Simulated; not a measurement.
C2HS, SMILES `C#C[S+]` (excited singlet) (charge 1, multiplicity 1). This singlet is an excited state, 0.71 eV above the relaxed triplet at the level frozen-core fic-MRCISD+Q@CASSCF(2e,2o)/cc-pVTZ.

Cartesian coordinates (Å):
```xyz
4

C     -0.7442     0.0050    -0.0871
C      0.5023    -0.0032     0.0583
S      2.0545    -0.0126     0.2360
H     -1.8126     0.0108    -0.2071
```
Charge +1, spin multiplicity 1.

The restricted HF start is unstable towards unrestricted orbitals. The cation is linear, and the CASSCF solution reached from this closed-shell start breaks its cylindrical symmetry.

Problem. Give the natural occupations of the active orbitals, the CASSCF energy and the corrected energy for frozen-core SC-NEVPT2@CASSCF(2e,2o)/cc-pVTZ // B3LYP-D3(BJ)/def2-TZVP.

Solution. 
The natural occupations are 1.86, 0.14, the CASSCF energy is -473.4761 Ha and the corrected energy is -473.8760 Ha. These values belong to the symmetry-broken solution: a symmetry-pure ¹Δ state would occupy the two degenerate π orbitals equally.
